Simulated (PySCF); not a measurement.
Several structures and their simulated spectra, in scrambled order.

A. SMILES O(C)C1=[O+][BH2-]OC=C1
B. SMILES C1C(BBr)CC1
C. SMILES COC(=O)c1ccccc1C(=O)OC

Spectrum 1. 1H NMR (400 MHz, computed): δ 7.95 (m, 2H), 7.63 (m, 2H), 3.76 (s, 6H). 13C{1H} NMR (computed): δ 173.3 (C), 137.7 (C), 136.4 (CH), 136.2 (CH), 52.3 (CH3).

Spectrum 2. 1H NMR (400 MHz, computed): δ 7.28 (br, 1H), 2.86 (m, 1H), 2.21 (m, 2H), 2.20 (m, 1H), 1.84 (m, 2H), 1.74 (m, 1H). 13C{1H} NMR (computed): δ 37.5 (CH), 24.9 (CH2), 22.3 (CH2).

Spectrum 3. 1H NMR (400 MHz, computed): δ 7.62 (d, J = 5.0 Hz, 1H), 5.08 (d, J = 5.0 Hz, 1H), 3.78 (br, 2H), 3.77 (s, 3H). 13C{1H} NMR (computed): δ 184.1 (CH), 180.2 (C), 90.7 (CH), 54.1 (CH3).

[PySCF 2.14.0 with density-fitted response routines: PBE0-D3(BJ)/def2-SVP geometry; B3LYP/pcJ-1 coupling constants (spin–dipole term left out of most H,H and C,H couplings); shielding tensors at PBE0/pcSseg-1 (GIAO); relativity neglected; no solvent model; rapidly exchanging positions averaged; single conformer]

Scale: TMS for 1H and 13C (reference shieldings calculated alike). Multiplet labels drop J under 1 Hz and among equivalent protons, and merge close values. Unscaled 3J(H,H) run several per cent high. Vicinal couplings that depend on rotamer populations or ring flexing (ring, CH–CH, X–H and H–F types) are those of the one conformer. Couplings to H on boron are left out. Carbons bonded to boron are broad in practice. Shifts are as computed. Against solution values, carbons near 30 ppm lie about +2 ppm off and those near 130 ppm about +5 ppm. Of 1309 compounds with measured shifts, 239 miss one by over three times the rms of a fit or turn the order of signals round; such compounds aren't used in these exercises. Spin–orbit coupling, which shields carbons bonded to Br, is absent.

Q: Which spectrum belongs to which compound?

A: 1–C, 2–B, 3–A.

- Spectrum 1 (C): 5 13C signals; δC 173.3 is an ester carbonyl carbon; δC 136.4 is an aromatic CH.
- Spectrum 2 (B): 3 13C signals; δC 24.9 is an sp3 CH2 in a ring; δC 22.3 is an sp3 CH2 in a ring.
- Spectrum 3 (A): 4 13C signals; δC 184.1 is an alkene carbon bearing oxygen; δC 180.2 is an ester carbonyl carbon.

Run times: 6 timed runs behind this (inputs of 14 to 24 atoms) took 18 s to 2.4 min of wall time each (median 68 s), on 1 to 2 threads of various AMD EPYC, Arm Neoverse and Intel Xeon processors. For example: PBE0/pcSseg-1 NMR shielding (3 runs, 14 to 24 atoms), 18 to 79 s each; B3LYP/pcJ-1 indirect spin-spin coupling (2 runs, 15 to 24 atoms), 80 s to 2.4 min each. This isn't a like-for-like benchmark. The hosts were shared with other jobs, which can slow a run.
